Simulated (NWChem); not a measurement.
```tsv
	SMILES	formula	geometry optimised at
A	[Be]([SeH])[CH3]	CH4BeSe	PBE0/def2-SVP
B	[F][Ga]([F])[I]	GaIF2	PBE0/def2-SVP
C	C[Se][SeH]	CH4Se2	PBE0/def2-SVP
D	C[Te][SeH]	CH4SeTe	PBE0/def2-SVP
```

**Question.** Rank by vertical ionisation energy (ΔSCF), lowest first, as NWChem gives it at PBE/def2-SVP; def2 core potentials past Kr. Flexible species stand in one conformer each, which need not be the lowest.

**Answer.** D (8.13 eV), C (8.57 eV), A (9.42 eV), B (10.71 eV)
